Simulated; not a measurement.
Reaction (substitution at a C–C bond): `FCCC(F)(F)F` + `C[SiH2]O` → `C[SiH2]OC(F)(F)F` + `CCF`

Computed with an electronic-structure code on PBE0-D4/def2-TZVP structures; ΔE is electronic, products minus reactants. CCSD(T)/CBS adds triple-zeta CCSD(T) − MP2 to the extrapolated MP2 energy (def2 sets, frozen cores). This one scheme is used for every species. DFT in def2-TZVPP. HSE06 is defined as in plane-wave codes. One conformer a species, not always the lowest.

Problem. Is it downhill or uphill in electronic energy at CCSD(T)/CBS, and by how much? (An estimate is asked.)

Solution. The calculation gave: Nearly level: ΔE = +1.7 kJ/mol.

Problem. What do these levels give: LDA (SPW92), PBE-D4, r2SCAN0-D4, HSE06-D4, PBE, revPBE, r2SCAN, CAM-B3LYP, HF/def2-SVP, SCS-MP2/def2-QZVPP, HF/CBS(def2), MP2/CBS(def2)? (Estimate.)

Solution. The calculation gave: LDA (SPW92) -6.1, PBE-D4 -4.4, r2SCAN0-D4 -8.5, HSE06-D4 -6.2, PBE -3.6, revPBE -3.6, r2SCAN -7.5, CAM-B3LYP -6.7, HF/def2-SVP -31.0, SCS-MP2/def2-QZVPP 1.3, HF/CBS(def2) -15.0, MP2/CBS(def2) 4.0 kJ/mol.

Largest T1 diagnostic among the species: 0.011.

At CCSD(T), def2-SVP lies −23.8 kJ/mol from the extrapolated value and def2-TZVPP −3.3 kJ/mol. In def2-TZVPP, CCSD(T) changes the Hartree–Fock value by +13.2 kJ/mol (the triples alone add +0.7 kJ/mol) and MP2 changes it by +15.5 kJ/mol.

Wall-clock times of runs on species here (8 to 11 atoms): HSE06-D4/def2-TZVPP single point, 1.7 s on 2 threads; PBE0-D4/def2-TZVP vibrational analysis (3 runs), 30 s to 3.3 min each on 2 to 4 threads. The processor was Intel Xeon Platinum 8375C (where recorded). Some hosts were shared with other jobs. The program was a development build.
